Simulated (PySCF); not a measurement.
**Dipole moment and polarisability across levels of theory**

Compound: C2H6SeSi.
InChI=1S/C2H6SeSi/c1-2-4-3/h2-3H,1,4H2

PySCF, dipoles from the SCF density, polarisabilities from static response with core orbitals frozen. Geometry: PBE0-D3(BJ)/def2-SVP, one conformer, isolated molecule. Relativistic effects, spin–orbit coupling among them, are left out although an element past zinc is present.

Problem. Compare the levels for these properties.

Solution. 

```csv
level,μ (D),α (au),anisotropy (au)
LDA/def2-SVPD,1.416,84.73,27.43
PBE/def2-SVPD,1.386,83.63,27.35
B3LYP/def2-SVPD,1.433,81.61,25.68
PBE0/def2-SVPD,1.476,80.96,25.43
BHandHLYP/def2-SVPD,1.522,79.15,24.03
CAM-B3LYP/def2-SVPD,1.490,80.26,24.51
wB97X-D/def2-SVPD,1.524,80.50,24.40
LC-wPBE/def2-SVPD,1.559,78.30,23.48
HF/def2-SVPD,1.699,77.20,22.43
PBE0/6-31G*,1.788,65.10,29.09
PBE0/def2-SVP,1.497,67.35,25.80
PBE0/aug-cc-pVDZ,1.457,81.93,25.67
PBE0/def2-TZVP,1.481,76.56,26.74
PBE0/def2-TZVPD,1.444,82.01,25.45
```

The anisotropy is √(½[(α1 − α2)² + (α2 − α3)² + (α3 − α1)²]). The dipole runs from 1.39 D (PBE/def2-SVPD) to 1.79 D (PBE0/6-31G*). No reference polarisability is at hand; against PBE0 in the largest diffuse basis at hand (def2-TZVPD) the other PBE0 rows deviate by 6-31G* -21%, def2-SVP -18%, def2-SVPD -1%, aug-cc-pVDZ 0%, def2-TZVP -7%. In one basis (def2-SVPD) the functionals order the polarisability from HF (lowest) to LDA (highest), a spread of 10%. With PBE0 the polarisability is 69.67 au without diffuse functions (mean of 6-31G*, def2-SVP and def2-TZVP) and 81.63 au with them (mean of def2-SVPD, aug-cc-pVDZ and def2-TZVPD).

Cost: 14 timed runs behind this (inputs of 10 atoms) needed 13 s to 1.9 min of wall time each (median 57 s), on one thread of Arm Neoverse N1 or Arm Neoverse V2. For example: TDDFT PBE0/6-31G*, 13 s; TDDFT PBE0/aug-cc-pVDZ, 31 s; TDDFT PBE0/def2-TZVPD, 43 s; TDDFT PBE/def2-SVPD, 77 s; TDDFT PBE0/def2-SVPD, 84 s; TDDFT wB97X-D/def2-SVPD, 1.9 min. This isn't a like-for-like benchmark. The hosts were shared with other jobs.
